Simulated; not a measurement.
The gradient vanishes at this geometry of WH2F4 (point group C2v).

```xyz
7

W     -0.0935     0.0000    -0.0373
H      0.0347     0.0000     1.6552
H      1.1639     0.0000    -1.1774
F      0.8611     1.5776     0.3433
F     -1.4137     1.2157    -0.5635
F     -1.4137    -1.2157    -0.5635
F      0.8611    -1.5776     0.3433
```
Charge 0, spin multiplicity 1.

### Question
A frequency calculation with PBE-D3(BJ)/def2-TZVP with def2 ECPs, restricted as run follows. What does it show?

### Answer
First-order saddle, 72i cm⁻¹. Modes (cm⁻¹): 72i, 176, 206, 264, 356, 541, 628, 656, 667, 682, 895, 950 (the lowest ones). The lowest imaginary mode moves mainly F6, F5, F4, F7, H2. Stepping along it and relaxing lowers the energy by 4.49 kJ/mol: the bonds are kept, in a shape that is six-coordinate with largest angles of 151° and 151°, trans F/F, F/F (that point against this one: sorted bond angles differing by up to 17°), and the point group is then C2 (minimum). The finite-difference Hessian keeps the D3 coordination weights fixed. Another start of this set ends 26.10 kJ/mol lower than the final point (six-coordinate with largest angles of 152° and 152°, trans F/F, F/F; that end against this one: sorted bond angles differing by up to 63°; C2v). Spin–orbit coupling is left out, which matters for heavy atoms.
